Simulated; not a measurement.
A run on CH$_{4}$AlNO, SMILES `N=C[O][AlH2]` with other settings.

```yaml
crystal:
  periodic: [false, false, false]
  atoms:
    - {symbol: N, position_ang: [-0.061757, 1.825211, -0.113292]}
    - {symbol: C, position_ang: [0.617811, 0.970319, 0.413293]}
    - {symbol: O, position_ang: [0.387202, -0.166222, 0.736044]}
    - {symbol: Al, position_ang: [-0.393271, -1.474486, -0.262643]}
    - {symbol: H, position_ang: [-0.799268, 1.383093, -0.640401]}
    - {symbol: H, position_ang: [1.567255, 1.211486, 0.882111]}
    - {symbol: H, position_ang: [-0.391084, -2.978403, 0.471089]}
    - {symbol: H, position_ang: [-0.773752, -1.226517, -1.547603]}
basis:
  gaussian: {orbitals: cc-pVTZ}
hamiltonian: {xc: {name: wPBEh}}
scf: {lower_state_search: full}
output: {forces: true}
```

```sh
$ dft run in.yaml --threads 2 --pin off --events-out ev --progress --plain --max-ram 4352MiB
```

It prints (some lines left out):

```
Functional definition: wPBEh
1043 factors; their error is unknown
99 factors; integrals over basis functions are off by at most 7.3e-7 eV
mean field evaluation 1: about -11221.5033 eV, gradient 6.5e1 eV
mean field evaluation 2: about -11168.2574 eV, gradient 1.3e2 eV
mean field evaluation 4: about -11228.8569 eV, gradient 1.6e1 eV
mean field evaluation 8: about -11229.3954 eV, gradient 8.9e-2 eV
mean field evaluation 16: about -11229.4111 eV, gradient 1.5e-5 eV
mean field -11229.41106043 eV, -412.6732449025 hartree, gradient 1.5e-5 eV, S^2 0.000000; 2 other end points of the search recorded, 0 dependent functions left out
reference -11229.41110464 eV, -412.6732465275 hartree; 19, 19 occupied and 161, 161 virtual orbitals, 1043 factors
Total energy: -11229.41110464 eV, -412.6732465275 hartree
Atom 0 at    -0.061757     1.825211    -0.113292 Å, force    -1.554219     3.123069    -3.044250 eV/Å
Atom 1 at     0.617811     0.970319     0.413293 Å, force     4.233396     4.962697     1.777537 eV/Å
Atom 2 at     0.387202    -0.166222     0.736044 Å, force    -2.855842   -10.237677     0.325120 eV/Å
Atom 3 at    -0.393271    -1.474486    -0.262643 Å, force     1.946009    -1.194448     5.577570 eV/Å
Atom 4 at    -0.799268     1.383093    -0.640401 Å, force    -1.069043     0.102062     0.101050 eV/Å
Atom 5 at     1.567255     1.211486     0.882111 Å, force     0.650000     1.167852    -0.043827 eV/Å
Atom 6 at    -0.391084    -2.978403     0.471089 Å, force    -0.055815     1.092891    -0.399473 eV/Å
Atom 7 at    -0.773752    -1.226517    -1.547603 Å, force    -1.294487     0.983554    -4.293727 eV/Å
Dipole moment:    -0.158694    -0.668276    -0.166326 e Å
```

It took 6 s on 2 threads of an Arm Neoverse V1 on a shared host, with 0.45 GiB of host memory at the peak.
